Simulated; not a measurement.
Input (CCSD(T,core; 1s of Na to Cl frozen)/cc-pwCVTZ): A basis named .json is the Basis Set Exchange file of that set.

Input:
```yaml
crystal:
  periodic: [false, false, false]
  atoms:
    - {symbol: Si, position_ang: [0.80197483, -0.19760247, 0.60595417]}
    - {symbol: H, position_ang: [2.06331240, -0.51011346, -0.15628702]}
    - {symbol: Cl, position_ang: [-0.78182117, 0.19273812, -0.48982772]}
basis:
  gaussian:
    orbitals: cc-pwCVTZ.json
total_charge: 1
magnetization: {spin_polarized: true, initial_magnetization: 1}
correlation: {method: ccsd_t, frozen_orbitals: {Cl: 1, H: 0, Si: 1}}
```

End of the output:

```
integrals: 0.39 GiB planned
772 factors; integrals over basis functions are off by at most 9.5e-4 eV
mean field: 0.36 GiB planned
mean field evaluation 1: about -20371.9860 eV, gradient 1.9e1 eV
mean field evaluation 2: about -20371.9878 eV, gradient 1.9e1 eV
mean field evaluation 4: about -20374.3341 eV, gradient 2.1e0 eV
mean field evaluation 8: about -20374.4095 eV, gradient 1.6e-1 eV
mean field evaluation 16: about -20374.3910 eV, gradient 8.4e-1 eV
mean field evaluation 32: about -20371.5309 eV, gradient 4.2e-2 eV
mean field evaluation 64: about -20370.1457 eV, gradient 8.5e-3 eV
mean field evaluation 96: about -20371.5272 eV, gradient 2.2e-1 eV
mean field -20374.41034371 eV, -748.7457698600 hartree, gradient 4.1e-6 eV, S^2 0.763587; 1 other end points of the search recorded, 0 dependent functions left out
determinant -20374.41034371 eV, -748.7457698600 hartree, with singles and doubles -20396.72040442 eV, -749.5656494689 hartree
determinant -20371.53107204 eV, -748.6399585776 hartree, with singles and doubles -20394.02560535 eV, -749.4666174296 hartree
2 core orbitals not correlated
reference -20374.41034371 eV, -748.7457698600 hartree; 14, 13 occupied and 116, 117 virtual orbitals, 772 factors
second order -21.55494810 eV of doubles, -0.00000000 eV of singles
coupled cluster: 1.30 GiB planned
cycle   1  -22.22098061 eV  change    -2.9e0 eV  update   2.3e-2
cycle   2  -22.26505107 eV  change   -4.4e-2 eV  update   5.9e-3
cycle   3  -22.26611590 eV  change   -1.1e-3 eV  update   3.3e-3
cycle   4  -22.26741785 eV  change   -1.3e-3 eV  update   1.6e-3
cycle   5  -22.26862189 eV  change   -1.2e-3 eV  update   9.4e-4
cycle   6  -22.26891523 eV  change   -2.9e-4 eV  update   3.5e-4
cycle   7  -22.26890781 eV  change    7.4e-6 eV  update   1.5e-4
cycle   8  -22.26886995 eV  change    3.8e-5 eV  update   5.5e-5
cycle   9  -22.26884925 eV  change    2.1e-5 eV  update   2.2e-5
perturbative correction -0.50451775 eV, -0.0185406853 hartree
Total energy: -20397.18371071 eV, -749.5826756607 hartree
```
